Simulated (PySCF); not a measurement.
A species of formula C7H13P has this rotational fingerprint, computed with PBE0/pcSseg-1 in PySCF (dipole) on a GFN2-xTB geometry, gas phase:

```
Rotational constants : A = 2235, B = 1230, C = 925.5 MHz
Dipole components    : |μa| = 1.12 D, |μb| = 0.03 D, |μc| = 1.69 D
Inertial defect      : -91.04 u·Å²
κ                    : -0.54
```

Question: Which candidate fits, each taken in the one conformer that was computed?
A. `[CH3:1][C:2]1=[C:3]([CH3:4])[P:5]1[CH:6]([CH3:7])[CH3:8]` with C3–P5–C6–C7 102°
B. `[CH3:1][C:2]#[C:3][PH:4][CH2:5][CH:6]([CH3:7])[CH3:8]` with C3–P4–C5–C6 -92°, P4–C5–C6–C7 60°
C. `[CH2:1]=[CH:2][CH2:3][P:4]([CH:5]=[CH2:6])[CH2:7][CH3:8]` with C1–C2–C3–P4 116°, C2–C3–P4–C5 -169°, C3–P4–C5–C6 -123°, C3–P4–C7–C8 -170°
D. `[CH2:1]=[CH:2][CH2:3][P:4]([CH3:5])[CH:6]1[CH2:7][CH2:8]1` with C1–C2–C3–P4 111°, C2–C3–P4–C5 -73°, C3–P4–C6–C7 -94°

Answer: A. It is CC1=C(C)P1C(C)C, an asymmetric top. The candidates at the same level (rigid rotor, commonest isotopes):

```json
{"SMILES": "C=CCP(C=C)CC", "A (MHz)": "2286", "B (MHz)": "1111", "C (MHz)": "826.5", "μa (D)": "0.19", "μb (D)": "0.06", "μc (D)": "1.04", "Δ (u·Å²)": "-64.55", "point group": "C1", "rotor": "asymmetric top"}
{"SMILES": "C=CCP(C)C1CC1", "A (MHz)": "3821", "B (MHz)": "911.9", "C (MHz)": "808.4", "μa (D)": "0.35", "μb (D)": "0.04", "μc (D)": "1.12", "Δ (u·Å²)": "-61.33", "point group": "C1", "rotor": "near-prolate asymmetric top"}
{"SMILES": "CC#CPCC(C)C", "A (MHz)": "2833", "B (MHz)": "893.9", "C (MHz)": "750.5", "μa (D)": "0.55", "μb (D)": "1.01", "μc (D)": "1.08", "Δ (u·Å²)": "-70.35", "point group": "C1", "rotor": "asymmetric top"}
{"SMILES": "CC1=C(C)P1C(C)C", "A (MHz)": "2235", "B (MHz)": "1230", "C (MHz)": "925.5", "μa (D)": "1.12", "μb (D)": "0.03", "μc (D)": "1.69", "Δ (u·Å²)": "-91.04", "point group": "near Cs", "rotor": "asymmetric top"}
```

`C=CCP(C)C1CC1` has A 71 % too high; `C=CCP(C=C)CC` has C 11 % too low; `CC#CPCC(C)C` has B 27 % too low. No structure here is proved a minimum.

Time and hardware: 4 timed runs behind this (PBE0/pcSseg-1 NMR shielding; inputs of 21 atoms) needed 43 s to 2.1 min of wall time each, on one thread of Arm Neoverse V1 (where recorded). Some hosts were shared with other jobs, which can slow a run.
